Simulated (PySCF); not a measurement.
**Computed properties of C2H7NOSi2, SMILES O[SiH2]C1=NC[SiH2]1**

C2H7NOSi2, SMILES [SiH2]1C(=NC1)[SiH2]O. Geometry: B3LYP-D3(BJ)/def2-SVP. This is a generated structure with no PubChem entry under its InChIKey; it may be hypothetical. One conformer was computed; it need not be the lowest. All values are computed for the isolated molecule unless a solvent is named; none is compared with measurement here.

**Structure.** The optimised structure has Cs symmetry. All 33 harmonic modes at B3LYP-D3(BJ)/def2-SVP (PySCF) are real, so it is a minimum. With heavy atoms numbered as in [OH:1][SiH2:2][C:3]1=[N:4][CH2:5][SiH2:6]1, the shortest bond between them is C3–N4 at 1.301 Å and the longest C5–Si6 at 1.922 Å.

**Vibrations.** The strongest infrared lines (harmonic, unscaled, degenerate partners summed) lie at 2219 cm⁻¹ (249 km/mol, H 96 %), 1025 cm⁻¹ (226 km/mol, H 81 %), 897 cm⁻¹ (167 km/mol, O 41 %, Si 32 %, H 24 %). The softest mode is at 69 cm⁻¹ and the zero-point energy is 54.1 kcal/mol.

**Electronic structure.** CAM-B3LYP/def2-TZVP (PySCF) places the frontier levels at -8.49 and -0.15 eV, a gap of 8.34 eV, and gives a dipole moment of 3.23 D and a mean polarisability of 82.3 bohr³. PBE/def2-TZVP (PySCF) at the same geometry gives -5.84 and -2.45 eV, so its gap is 4.95 eV narrower. An orbital gap is neither the optical nor the fundamental gap.

**Excitations.** TDDFT-CAM-B3LYP/def2-SVPD (PySCF) has S1 at 3.96 eV (313 nm, f = 0.000, dark); the most intense of the 10 singlets computed lies at 7.65 eV (f = 0.09). T1 (TDA) is at 3.20 eV. TDDFT-PBE/def2-SVPD (PySCF) puts S1 at 3.72 eV. No vertical singlet excitation falls in the visible range (under 3.1 eV).

**NMR.** GIAO shifts at KT2/pcSseg-1 (PySCF) (non-relativistic, atoms alike by connectivity averaged): ¹³C from 53.6 to 208.2 ppm against TMS; ¹H from 2.8 to 6.6 ppm against TMS; ²⁹Si from -34.8 to -3.1 ppm against TMS.
